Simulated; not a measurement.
The mean radii <r> (bohr) of the occupied orbitals of an atom or ion are listed with their occupations. All-electron calculation, scalar-relativistic Kohn-Sham, r2SCAN, spin-polarised, spherical densities, finite nucleus; meta-GGA in the generalised Kohn-Sham scheme; Fermi nuclear charge, rms radius of each element as measured or else 0.836 A^(1/3) + 0.57 fm. Program: a radial shooting solver on a logarithmic mesh with Libxc functionals.

| orbital | occ. | <r> |
|---|---|---|
| 1s | 2 | 0.01529 |
| 2s | 2 | 0.06428 |
| 2p | 6 | 0.05880 |
| 3s | 2 | 0.1656 |
| 3p | 6 | 0.1681 |
| 3d | 10 | 0.1525 |
| 4s | 2 | 0.3607 |
| 4p | 6 | 0.3837 |
| 4d | 10 | 0.3978 |
| 4f | 14 | 0.3963 |

Name the element and its charge. Open shells, if any, are filled with parallel spins first.

Answer. Z = 85, astatine, charge +25: At25+ in [Kr] 4d10 4f14. The 1s radius gives Z: for a bare nucleus <r> = (2 gamma + 1)/(2Z) with gamma = sqrt(1 - (Z/c)^2), 0.01511 bohr for Z = 85, and screening makes it slightly larger (0.01529 here). The occupations add up to 60, and the charge is Z minus that.

Time and hardware: the run behind this took 0.21 s (wall time) on one thread (processor not recorded).
